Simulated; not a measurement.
Calculated with an electronic-structure code (gas phase, PBE0-D4/def2-TZVP geometries, no zero-point term in ΔE). CCSD(T)/CBS adds triple-zeta CCSD(T) − MP2 to the extrapolated MP2 energy (def2 sets, frozen cores). This one scheme is used for every species. DFT in def2-TZVPP. B3LYP here is the variant with VWN-RPA as its local correlation; programs differ in this. One conformer a species, not always the lowest.

`[NH2][AlH][OH]` + `C[SiH3]` → `C[SiH2][AlH][OH]` + NH₃  (formal exchange of groups at the Al–N bond)

`[NH2][AlH][OH]`:

Z-matrix (Å, degrees):
```
N
Al 1 1.760
H 1 1.006 2 124.4
H 1 1.007 2 125.1 3 -180.0
O 2 1.698 1 116.8 3 -180.0
H 2 1.579 1 120.8 3 -0.1
H 5 0.955 2 123.2 1 180.0
```

`C[SiH3]`:

Z-matrix (Å, degrees):
```
C
Si 1 1.871
H 1 1.092 2 110.8
H 1 1.092 2 110.8 3 -120.0
H 1 1.092 2 110.8 3 120.0
H 2 1.488 1 110.7 3 -179.9
H 2 1.488 1 110.7 3 -59.9
H 2 1.488 1 110.7 3 60.1
```

`C[SiH2][AlH][OH]`:

Z-matrix (Å, degrees):
```
C
Si 1 1.881
H 1 1.092 2 110.6
H 1 1.092 2 110.6 3 -119.2
H 1 1.092 2 111.0 3 120.4
Al 2 2.449 1 113.6 3 60.3
H 2 1.496 1 109.6 3 -177.5
H 2 1.495 1 109.6 3 -62.3
O 6 1.702 2 115.2 1 3.3
H 6 1.593 2 126.6 1 -176.8
H 9 0.956 6 123.1 2 179.7
```

NH₃:

Cartesian coordinates in Å:
```
N -0.159 0.230 -0.035
H -0.159 -0.359 -0.860
H 0.805 0.469 0.160
H -0.487 -0.340 0.735
```

| level | ΔE (eV) |
| --- | --- |
| r2SCAN-D4 | 0.97 |
| PBE0-D4 | 0.83 |
| B3LYP-D4 | 0.98 |
| BHLYP | 1.08 |
| LC-ωPBE | 0.96 |
| HF/def2-QZVPP | 1.16 |
| HF/CBS(def2) | 1.16 |
| CCSD/CBS(def2) | 1.01 |

Q: What does CCSD(T)/CBS give? (Estimate.)

A: The calculation gave: +0.98 eV. The listed levels differ from it by -0.01, -0.15, 0.00, 0.10, -0.02, 0.18, 0.18, 0.03 eV.

Largest T1 diagnostic among the species: 0.012.

In def2-TZVPP, CCSD(T) changes the Hartree–Fock value by −0.16 eV (the triples alone add −0.03 eV) and MP2 changes it by −0.07 eV. Leaving LDA and LC-ωPBE aside and taking each functional with its dispersion term where it has one, the values, not all of them listed here, spread over 0.27 eV, from PBE-D4 to CAM-B3LYP-D4. LDA lies +0.06 eV from PBE without D4.

CCSD(T)/CBS has its own doubt, a few kJ/mol and more with outer-core shells, so smaller differences from it don't rank the levels.

Wall-clock times of runs on species here (4 to 11 atoms): PBE0-D4/def2-TZVPP single point (4 runs), 0.46 to 3.2 s each; CAM-B3LYP-D4/def2-TZVPP single point (4 runs), 0.56 to 3.7 s each; CCSD(T)/def2-TZVPP single point (4 runs), 1.6 s to 3.8 min each; PBE0-D4/def2-TZVP vibrational analysis (4 runs), 7.5 s to 2.4 min each. They ran on 2 to 4 threads of various AMD EPYC, Arm Neoverse and Intel Xeon processors (where recorded). Some hosts were shared with other jobs. The program was a development build.
